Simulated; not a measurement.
An input meant for InH₂Br (charge 0, singlet).

```yaml
crystal:
  periodic: [false, false, false]
  atoms:
    - {symbol: In, position_ang: [0.152231, 0.254470, -0.001524]}
    - {symbol: H, position_ang: [1.836177, 0.005744, 0.011966]}
    - {symbol: H, position_ang: [-0.863690, 1.620200, -0.021236]}
    - {symbol: Br, position_ang: [-1.124718, -1.880405, 0.010794]}
basis:
  gaussian: {orbitals: def2-SVPD}
magnetization: {spin_polarized: true, initial_magnetization: 4}
hamiltonian: {xc: {name: wB97}}
scf: {omitted_lower_state_checks: [starts]}
```

```sh
$ dft run in.yaml --threads 4 --pin off --events-out ev --progress --plain --max-ram 3916MiB
```

Output, abridged:

```
Functional definition: wB97
  name "wB97"
  cite "Chai & Head-Gordon, J. Chem. Phys. 128, 084106 (2008) doi:10.1063/1.2834918"
  cite "Becke, J. Chem. Phys. 107, 8554 (1997) doi:10.1063/1.475007"
  parameter omega = 0.4/bohr
  parameter cx1 = 1.13116
  parameter cx2 = -2.74915
  parameter cx3 = 12.0900
  parameter cx4 = -5.71642
  parameter css1 = -2.55352
  parameter css2 = 11.8926
  parameter css3 = -26.9452
  parameter css4 = 17.0927
  parameter cos1 = 3.99051
  parameter cos2 = -17.0066
  parameter cos3 = 1.07292
  parameter cos4 = 8.88211
  # The coefficients of nought are those of the uniform gas.
  exchange = spin_sum(e_x_unif_sr(omega)*poly(b97_u_x, 1, cx1, cx2, cx3, cx4)) + exact_x_lr(omega)
  correlation = spin_sum(e_c_pw_same_spin*poly(b97_u_same, 1, css1, css2, css3, css4))
      + integral(e_c_pw_opposite_spin*poly(b97_u_opposite, 1, cos1, cos2, cos3, cos4))
these checks for a lower state are left out or cut short: starts
920 factors; their error is unknown
370 factors; integrals over basis functions are off by at most 4.1e-5 eV
mean field evaluation 1: about -75235.7177 eV, gradient 1.6e1 eV
mean field evaluation 2: about -75237.8544 eV, gradient 1.6e1 eV
mean field evaluation 4: about -75239.1110 eV, gradient 1.9e0 eV
mean field evaluation 8: about -75239.2410 eV, gradient 8.9e-2 eV
mean field evaluation 16: about -75239.2179 eV, gradient 3.2e-4 eV
mean field -75239.21792267 eV, -2764.9902596845 hartree, gradient 7.9e-6 eV, S^2 6.023710; 0 other end points of the search recorded, 0 dependent functions left out
reference -75239.21792287 eV, -2764.9902596920 hartree; 31, 27 occupied and 58, 62 virtual orbitals, 920 factors
Total energy: -75239.21792287 eV, -2764.9902596920 hartree
Checks for a lower state left out: starts
```

In this input the spin is set far too high (4 unpaired electrons typed, 0 in the singlet as meant). Self-consistency was reached. The result belongs to that input, not to the species as meant.

In the def2 sets In takes a core potential; there is no spin–orbit coupling.

The calculation behind this (4 atoms in its input) took 7.5 s of wall time on 4 threads of Arm Neoverse V2. The host was shared, and the program was a development build.
